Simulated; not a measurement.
`C[Si@H](N)[Si@@H](N)F` + NH₃ → `C[SiH](N)N` + `N[SiH2]F`  (cleavage of the Si–Si bond)

Program: an electronic-structure code. Geometries: PBE0-D4/def2-TZVP. ΔE: electronic, gas phase. CBS: MP2 limit from def2 TZ/QZ plus the TZ coupled-cluster correction, frozen cores. This one scheme is used for every species. DFT in def2-TZVPP. B3LYP here is the variant with VWN-RPA as its local correlation; programs differ in this. Each species was taken in one conformer, which may not be the lowest.

CCSD(T)/CBS gives -0.82 eV.

(1) Another level gave -0.85 eV. Which?
A. ωB97M-V/def2-TZVPP
B. B3LYP-D4/def2-TZVPP
C. SCS-MP2/def2-TZVPP
D. PBE0/def2-TZVPP

Largest T1 diagnostic among the species: 0.011.

Answers

(1) A. ωB97M-V -0.85, PBE0 -0.72, B3LYP-D4 -0.76, SCS-MP2/def2-TZVPP -0.91 eV.

In def2-TZVPP, CCSD(T) changes the Hartree–Fock value by +0.24 eV (the triples alone add +0.04 eV) and MP2 changes it by +0.16 eV. From PBE to PBE0 (25 % exact exchange), in def2-TZVPP and without D4, ΔE moves by −0.08 eV.

CCSD(T)/CBS has its own doubt, a few kJ/mol and more with outer-core shells, so smaller differences from it don't rank the levels.

Wall times of runs on species here: PBE0-D4/def2-TZVP vibrational analysis (3 runs), 7.5 s to 1.8 min each. They ran on 2 to 4 threads of AMD EPYC 7R13 or Arm Neoverse V2 (where recorded). Some shared hosts; development build.
